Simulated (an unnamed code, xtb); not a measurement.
## Relative energy of two structures of C5H10BNO

We compare a, `CB1CCN(C=O)C1`, a singlet, with b, a singlet given by its coordinates. Both are isolated molecules in the gas phase, relaxed with B3LYP/def2-SVP; the shapes shown needn't be the lowest conformers.

a (Å):

```json
{"atom": "C", "x (Å)": "2.4271", "y (Å)": "-0.7260", "z (Å)": "2.7147"}
{"atom": "C", "x (Å)": "2.2114", "y (Å)": "0.1610", "z (Å)": "0.0464"}
{"atom": "C", "x (Å)": "0.9619", "y (Å)": "0.5025", "z (Å)": "-0.7851"}
{"atom": "C", "x (Å)": "-1.1611", "y (Å)": "-0.7302", "z (Å)": "-1.0405"}
{"atom": "C", "x (Å)": "0.1346", "y (Å)": "-0.8312", "z (Å)": "1.0967"}
{"atom": "B", "x (Å)": "1.6588", "y (Å)": "-0.4908", "z (Å)": "1.3731"}
{"atom": "N", "x (Å)": "-0.0927", "y (Å)": "-0.3829", "z (Å)": "-0.2770"}
{"atom": "O", "x (Å)": "-1.3664", "y (Å)": "-0.3487", "z (Å)": "-2.1770"}
{"atom": "H", "x (Å)": "3.5058", "y (Å)": "-0.9037", "z (Å)": "2.5755"}
{"atom": "H", "x (Å)": "2.0062", "y (Å)": "-1.5165", "z (Å)": "3.3559"}
{"atom": "H", "x (Å)": "2.3508", "y (Å)": "0.2196", "z (Å)": "3.2897"}
{"atom": "H", "x (Å)": "2.7942", "y (Å)": "-0.6478", "z (Å)": "-0.4441"}
{"atom": "H", "x (Å)": "2.9140", "y (Å)": "1.0006", "z (Å)": "0.1682"}
{"atom": "H", "x (Å)": "1.0650", "y (Å)": "0.3506", "z (Å)": "-1.8692"}
{"atom": "H", "x (Å)": "0.6759", "y (Å)": "1.5626", "z (Å)": "-0.6413"}
{"atom": "H", "x (Å)": "-1.8476", "y (Å)": "-1.4349", "z (Å)": "-0.5063"}
{"atom": "H", "x (Å)": "-0.5088", "y (Å)": "-0.2993", "z (Å)": "1.8316"}
{"atom": "H", "x (Å)": "-0.0887", "y (Å)": "-1.9065", "z (Å)": "1.2272"}
```

b (Å):

```yaml
atoms:
  - { symbol: C, position_ang: [1.4829, 0.5551, 0.1847] }
  - { symbol: C, position_ang: [0.4478, 1.2181, 1.0441] }
  - { symbol: C, position_ang: [-0.2032, 2.3416, 0.7305] }
  - { symbol: C, position_ang: [1.1768, -0.8958, -0.2002] }
  - { symbol: C, position_ang: [2.2892, -1.6087, -0.9411] }
  - { symbol: B, position_ang: [-1.2033, -1.5663, 0.5681] }
  - { symbol: N, position_ang: [0.0918, -1.4675, 0.0670] }
  - { symbol: O, position_ang: [-1.4109, -1.9923, 1.8581] }
  - { symbol: H, position_ang: [1.6434, 1.1289, -0.7462] }
  - { symbol: H, position_ang: [2.4626, 0.5550, 0.7011] }
  - { symbol: H, position_ang: [0.2308, 0.7233, 1.9984] }
  - { symbol: H, position_ang: [-0.0259, 2.8649, -0.2156] }
  - { symbol: H, position_ang: [-0.9400, 2.7829, 1.4075] }
  - { symbol: H, position_ang: [-2.1353, -1.3461, -0.1778] }
  - { symbol: H, position_ang: [-2.3475, -2.1048, 2.0518] }
  - { symbol: H, position_ang: [2.5959, -1.0355, -1.8325] }
  - { symbol: H, position_ang: [1.9650, -2.6121, -1.2457] }
  - { symbol: H, position_ang: [3.1814, -1.6975, -0.2977] }
```

Close contacts (Å): C1–C2 1.50, C1–C4 1.53, C2–C3 1.34, C4–C5 1.51, C4–N7 1.26, B6–N7 1.39, B6–O8 1.37, C1–H9 1.11, C1–H10 1.11, C2–H11 1.10, C3–H12 1.10, C3–H13 1.09, C5–H16 1.10, C5–H17 1.10, C5–H18 1.10, B6–H14 1.21, O8–H15 0.96.

**Question.** Estimate which is lower in electronic energy at CCSD(T)/def2-SVP + ΔMP2/def2-TZVPP, and by roughly how much.

**Answer.** The CCSD(T)/def2-SVP + ΔMP2/def2-TZVPP calculation puts structure b lower, by 0.943 eV.

Level by level:

```json
{"level": "B3LYP/def2-SVP", "geometry": "B3LYP/def2-SVP", "E(b) − E(a) (eV)": "−0.822", "departure from the last row (eV)": "+0.120", "job, with rough time for the two": "optimisation, 91 s"}
{"level": "HF/def2-SVP", "geometry": "B3LYP/def2-SVP", "E(b) − E(a) (eV)": "−0.819", "departure from the last row (eV)": "+0.123", "job, with rough time for the two": "part of the CCSD(T) run"}
{"level": "MP2/def2-SVP", "geometry": "B3LYP/def2-SVP", "E(b) − E(a) (eV)": "−0.827", "departure from the last row (eV)": "+0.116", "job, with rough time for the two": "part of the CCSD(T) run"}
{"level": "CCSD(T)/def2-SVP", "geometry": "B3LYP/def2-SVP", "E(b) − E(a) (eV)": "−0.913", "departure from the last row (eV)": "+0.030", "job, with rough time for the two": "single point"}
{"level": "CCSD(T)/def2-SVP + ΔMP2/def2-TZVPP", "geometry": "B3LYP/def2-SVP", "E(b) − E(a) (eV)": "−0.943", "departure from the last row (eV)": "", "job, with rough time for the two": "single point, 2.5 min"}
```

The levels shown agree on the order. The largest departure from CCSD(T)/def2-SVP + ΔMP2/def2-TZVPP is that of HF/def2-SVP, 0.123 eV. Levels run at GFN2-xTB geometries aren't shown. The last row adds to CCSD(T) the change of the MP2 difference between the two basis sets, here −0.030 eV.

With thermal terms from frequencies at re-optimised GFN2-xTB minima (ideal gas, soft modes damped towards free rotors, one conformer each, 298.15 K, 1 atm): the zero-point term adds −0.072 eV; ΔH is −0.981 and ΔG −1.068 eV.

The correlated steps freeze 8 core orbitals. Codes used: unnamed code, xtb 6.7.1; the last row on 4 threads of Arm Neoverse V2 on a shared host.

Wall time of the runs with 18 atoms in the input: unnamed code (10 runs), 0.2 to 63 s each. They ran on 4 threads of Arm Neoverse V2. The times give a sense of scale. The machines were shared with other jobs. The unnamed code was a development build.
